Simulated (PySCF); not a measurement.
Compound: C₇H₇NOS.
Structure used (PBE0-D3(BJ)/def2-SVP), in Å, numbered top down from 1:
```
atom  x, y, z in Å
O1    -1.604   -2.025    1.213
C2    -1.888   -1.151    0.143
C3    -0.938    0.006    0.105
C4    -1.210    1.301   -0.256
S5     0.178    2.350   -0.222
C6     1.192    1.052    0.309
C7     2.533    0.755    0.673
C8     2.542   -0.587    1.005
N9     1.282   -1.110    0.854
C10    0.444   -0.119    0.432
H11   -1.687   -1.518    2.030
H12   -1.779   -1.759   -0.771
H13   -2.934   -0.791    0.162
H14   -2.175    1.709   -0.555
H15    3.391    1.423    0.697
H16    3.369   -1.209    1.343
H17    0.982   -2.053    1.061
```

Level: wB97X-D/def2-SVPD in PySCF, non-relativistic, on one gas-phase PBE0-D3(BJ)/def2-SVP geometry that isn't relaxed in the solvent. The solvent is an IEF-PCM continuum (Bondi radii, 1.10 Å for H, scaled by 1.2), and excitations are vertical TDDFT with non-equilibrium linear response and a frozen core. The model holds no explicit solvent molecules, cavitation or dispersion.

Gas-phase singlets (H = HOMO, L = LUMO):

```tsv
state	E (eV)	λ (nm)	f	leading configurations
S1	5.150	241	0.243	H→L 92%
S2	5.375	231	0.118	H-1→L 89%
S3	5.695	218	0.004	H→L+2 41%, H→L+1 32%
S4	5.842	212	0.011	H→L+1 41%, H-1→L+2 25%
S5	5.921	209	0.010	H→L+2 34%, H-1→L+2 25%
```

Problem. Give the list for chloroform (ε = 4.711), n² = 2.09.

Solution. 
```csv
state,E (eV),λ (nm),f,leading configurations,change by rank (eV)
S1,5.064,245,0.345,H→L 94%,-0.086
S2,5.367,231,0.168,H-1→L 92%,-0.008
S3,5.711,217,0.002,"H→L+1 53%, H→L+2 19%",+0.016
S4,5.865,211,0.012,"H→L+1 34%, H→L+2 28%",+0.023
S5,5.924,209,0.005,"H→L+2 30%, H-1→L+1 26%",+0.003
```

Problem. The ground-state energy changes by -0.254 eV from gas to chloroform. By how much does the total energy of gas-phase S1 change?

Solution. E(S1) = E(S0) + excitation energy, so it changes by -0.254 − 0.086 = -0.340 eV: it is lowered more than the ground state, which is what a red shift means. This is the vertical state, with the slow part of the continuum still set for S0.

Problem. How do the frontier levels move from gas to chloroform?

Solution. 
```csv
orbital,gas (eV),solvent (eV),change (eV),"Löwdin shares, gas","Löwdin shares, solvent"
LUMO+2,2.15,2.21,+0.06,"S5 61 %, C4 6 %, H14 6 %, C2 5 %","S5 50 %, C2 8 %, C4 6 %, O1 6 %"
LUMO+1,1.98,2.10,+0.12,"O1 17 %, S5 15 %, C2 10 %, H11 10 %","S5 39 %, O1 9 %, C8 8 %, C2 5 %"
LUMO,1.32,1.34,+0.02,"C4 24 %, C3 16 %, S5 14 %, C8 9 %","C4 24 %, C3 17 %, S5 15 %, C8 9 %"
HOMO,-7.60,-7.62,-0.02,"C8 19 %, C4 18 %, C7 14 %, C3 10 %","C8 19 %, C4 19 %, C7 14 %, C3 10 %"
HOMO-1,-8.11,-8.15,-0.04,"S5 32 %, N9 15 %, C6 13 %, C10 12 %","S5 31 %, N9 16 %, C6 14 %, C10 12 %"
HOMO-2,-9.65,-9.66,-0.01,"C7 19 %, C6 14 %, C3 11 %, N9 10 %","C7 18 %, C6 14 %, C3 11 %, O1 10 %"
HOMO-3,-10.58,-10.48,+0.10,"O1 53 %, C2 13 %, C3 9 %, S5 6 %","O1 51 %, C2 12 %, C3 9 %, S5 5 %"
```

The HOMO–LUMO gap goes from 8.93 to 8.96 eV. Rows go by rank; for LUMO+1 and LUMO+2 the atom shares or the degeneracy differ between the runs, so the row needn't follow one orbital.

The pairwise dispersion term of wB97X-D wasn't added to the energies; at a given geometry it leaves orbitals and properties as they are.

Of two timed runs behind this (TDDFT wB97X-D/def2-SVPD; inputs of 17 atoms), the shorter took 2.7 min of wall time and the longer 3.5 min, on one thread (processor not recorded).
